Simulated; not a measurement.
One change: `F/C=C(\[SiH3])S` becomes `F/C=C/[SiH3]`.

PBE0-D4/def2-TZVP geometries, multiplicity 1. Each molecule was computed in one conformer, which needn't be the lowest.

```json
{"property": "HOMO energy (B3LYP/def2-TZVPP) / eV", "`F/C=C(\\[SiH3])S`": "-6.36"}
{"property": "size of the dipole moment (B3LYP/def2-TZVPP) / D", "`F/C=C(\\[SiH3])S`": "1.22"}
{"property": "HOMO–LUMO gap (PBE/def2-TZVPP) / eV", "`F/C=C(\\[SiH3])S`": "3.95"}
{"property": "size of the dipole moment (PBE/def2-TZVPP) / D", "`F/C=C(\\[SiH3])S`": "1.19"}
{"property": "LUMO energy (PBE0/def2-TZVPP) / eV", "`F/C=C(\\[SiH3])S`": "-0.59"}
{"property": "size of the dipole moment (ωB97M-V/def2-TZVPP) / D", "`F/C=C(\\[SiH3])S`": "1.23"}
```

**Question.** What does the change do to each property? (Best estimate.)

**Answer.** The program gave:
| property | `F/C=C/[SiH3]` | shift |
| --- | --- | --- |
| HOMO energy (B3LYP/def2-TZVPP) / eV | -7.64 | -1.28 |
| size of the dipole moment (B3LYP/def2-TZVPP) / D | 0.66 | -0.56 |
| HOMO–LUMO gap (PBE/def2-TZVPP) / eV | 5.34 | 1.39 |
| size of the dipole moment (PBE/def2-TZVPP) / D | 0.48 | -0.71 |
| LUMO energy (PBE0/def2-TZVPP) / eV | -0.30 | 0.29 |
| size of the dipole moment (ωB97M-V/def2-TZVPP) / D | 0.63 | -0.60 |

With PBE0 the HOMO falls by 1.30 eV and the LUMO rises by 0.29 eV, so the gap widens by about 1.59 eV. PBE moves the HOMO by -1.21 eV and ωB97M-V by -1.39 eV. Dipoles are sizes alone; their direction can turn.

B3LYP here is the variant with VWN-RPA as its local correlation; programs differ in this.

Positive LUMOs are unbound, so they and the gaps depend on the basis.

Wall times of runs on species here (9 to 10 atoms): PBE0-D4/def2-TZVPP single point (2 runs), 2.6 to 3 s each on 2 to 4 threads; B97M-V/def2-TZVPP single point, 9.5 s on 2 threads; wB97M-V/def2-TZVPP single point (2 runs), 9 to 13 s each on 2 to 4 threads; PBE0-D4/def2-TZVP relaxation (2 runs), 21 to 22 s each on 2 to 4 threads; PBE0-D4/def2-TZVP vibrational analysis, 2.1 min on 2 threads. They ran on Arm Neoverse V1 or Arm Neoverse V2. The hosts were shared, so the times are rough. The program was a development build.
